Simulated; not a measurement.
CH5BGaN (`[GaH2][N]1BC1`). The species carries charge 0 and has multiplicity 1.

```xyz
9

Ga   -1.483    1.074    0.076
N     0.014    0.044   -0.193
B     1.025   -0.490   -0.939
C     0.945   -0.855    0.553
H    -2.021    1.827   -1.180
H    -2.069    1.098    1.522
H     1.484   -0.518   -2.030
H     0.527   -1.802    0.892
H     1.579   -0.377    1.297
```

What are the harmonic wavenumbers in cm⁻¹ at PBE0-D4/def2-TZVP (finite differences of forces, unscaled)? (Best estimate.)

The program gave: 111, 167, 191, 426, 521, 611, 709, 726, 821, 924, 934, 983, 1101, 1140, 1447, 1519, 2003, 2009, 2735, 3081, 3149.

Is this a minimum?

Yes, all 21 modes are real.

Give the ideal-gas thermochemistry at 298.15 K and 1 bar (rigid rotor, harmonic oscillator; point group Cs, symmetry number 1).

Zero-point energy 151.4 kJ/mol; H(298) − E = 169.3 kJ/mol; entropy 320.6 J/(mol·K), of which translation 167.7, rotation 106.5, vibration 46.5; G(298) − E = 73.7 kJ/mol.

Rotational constants (cm⁻¹)?

0.6405, 0.08549, 0.07656.

Wall times of runs on this molecule (9 atoms): PBE0-D4/def2-TZVP relaxation, 68 s; PBE0-D4/def2-TZVP vibrational analysis, 3.1 min. They ran on 2 threads of Arm Neoverse V1. The hosts were shared, and the program was a development build.
